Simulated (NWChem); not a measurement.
Molecule: AlH3O2F2; SMILES of its parts O.[F][Al]([F])[OH]

```xyz
8

Al     0.0223    -0.2572     0.1458
F      0.9940     1.0731     0.4643
F     -1.5081    -0.2323     0.8260
O      0.7181    -1.7772    -0.1338
H      1.6574    -1.9540    -0.1713
O     -0.6443     0.5205    -1.5370
H     -1.6008     0.6271    -1.4168
H     -0.2664     1.4119    -1.5899
```
Atoms are numbered in this order, from 1.

All runs: NWChem. Pople sets run with spherical d functions. STO-3G and 3-21G are far too small for this property and stand as cheap habits. Structure relaxed at the PBE0/def2-SVP level. Field at 589 nm.

| level | isotropic polarisability (bohr³) | anisotropy (bohr³) |
|---|---|---|
| B3LYP/STO-3G | [?] | [?] |
| B3LYP/6-31G* | 25.4 | 5.2 |
| B3LYP/def2-SVP | 24.5 | 5.2 |
| B3LYP/def2-SVPD | 34.3 | 3.4 |
| B3LYP/aug-cc-pVDZ | 34.4 | 3.5 |

What belongs in the gaps?


- B3LYP/STO-3G, isotropic polarisability (bohr³): 14.9
- B3LYP/STO-3G, anisotropy (bohr³): 10.1
